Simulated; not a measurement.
Total energies of C$_{4}$H$_{9}$ClGeO (`CC(C)(C)[O][Ge][Cl]`).

Z-matrix (Å, degrees):
```
C
C 1 1.521
H 1 1.091 2 111.0
H 1 1.092 2 110.2 3 -120.7
H 1 1.092 2 110.2 3 120.0
C 2 1.521 1 111.3 3 -57.1
C 2 1.520 1 110.6 3 179.6
O 2 1.435 1 109.4 3 63.8
H 6 1.092 2 110.2 1 177.7
H 6 1.091 2 111.0 1 57.0
H 6 1.092 2 110.2 1 -63.0
H 7 1.092 2 110.3 1 -58.3
H 7 1.092 2 110.3 1 -178.1
H 7 1.092 2 110.6 1 61.8
Ge 8 1.754 2 141.3 1 -61.1
Cl 15 2.229 8 104.6 2 -0.0
```

Charge 0, multiplicity 1. Correlated methods include outer-core shells of Ge, which these sets cover unevenly. Scalar relativity is left out up to krypton. The structure was optimised at the PBE0-D4/def2-TZVP level. It is one conformer, not always the lowest. Basis def2-TZVPP.

RPA on PBE orbitals: Hartree–Fock energy of these orbitals -2766.52537 Eh, correlation -2.19532 Eh (frozen core).

```tsv
functional	energy without D4 (Eh)	D4 term (kJ/mol)
LDA (SPW92)	-2763.79142	–
PBE	-2769.65220	-44.9
revPBE	-2770.13117	-132.7
BLYP	-2770.40829	-96.8
r2SCAN	-2770.28177	-11.8
B97M-V	-2769.93310	–
PBE0	-2769.76540	-38.5
B3LYP	-2770.52496	-71.6
r2SCANh	-2770.26109	-12.6
r2SCAN0	-2770.23224	-13.8
HSE06 (plane-wave form)	-2769.74512	-36.0
BHLYP	-2770.29568	-54.3
CAM-B3LYP	-2770.47522	-39.3
LC-ωPBE	-2769.90544	–
ωB97X-V	-2770.12967	–
ωB97M-V	-2770.21412	–
B2PLYP	-2769.76077	–
PBE-QIDH	-2769.32288	–
```

B3LYP takes the VWN-RPA correlation (the form of Gaussian; ORCA's B3LYP/G). HSE06 is the plane-wave form, built on full-range PBE exchange. The double hybrids freeze the cores in their second-order part.

LC-ωPBE has ω = 0.4 bohr⁻¹.

Wall-clock times of runs on this molecule (16 atoms): PBE0-D4/def2-TZVPP single point, 6.5 s; wB97X-V/def2-TZVPP single point, 8.5 s; B97M-V/def2-TZVPP single point, 9 s; LC-wPBE/def2-TZVPP single point, 10 s; PBE0-D4/def2-TZVP relaxation, 13 s; PBE0-D4/def2-TZVP vibrational analysis, 2.3 min. They ran on one NVIDIA H100 GPU, with 4 threads of AMD EPYC 7R13. The hosts and some GPUs were shared, so the times are rough. The program was a development build.
